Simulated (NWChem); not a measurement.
System: C₂HCl₂ cation

Input file for NWChem:

```
start job
memory heap 200 mb stack 900 mb global 1100 mb
charge 1
geometry units angstroms noautosym nocenter noautoz
  Cl    -0.260444    -2.080120     0.000000
  C      0.242298    -0.602786     0.000000
  C      0.678684     0.621104     0.000000
  Cl    -0.324744     1.980280     0.000000
  H      1.778086     0.755737     0.000000
end
basis spherical
  * library 6-31g*
end
dft
  xc pbe0
  iterations 150
end
cosmo
  do_cosmo_smd true
  solvent dmso
end
task dft energy
```

Coordinates come from a PBE0/def2-SVP optimisation. Solvent: dimethyl sulfoxide.

Level: PBE0/6-31G* with SMD (1 M gas to 1 M solution), gas-phase geometry. Reactions with the solvent are ignored.

Task: Give the results of this calculation. (PBE0/6-31G* (spherical d), SMD on the gas-phase geometry.) Quantities: solvation free energy (kcal/mol); cavity-dispersion-structure term (kcal/mol).

Result: The solvation free energy (kcal/mol) comes out as -58.9 and the cavity-dispersion-structure term (kcal/mol) comes out as 0.8.
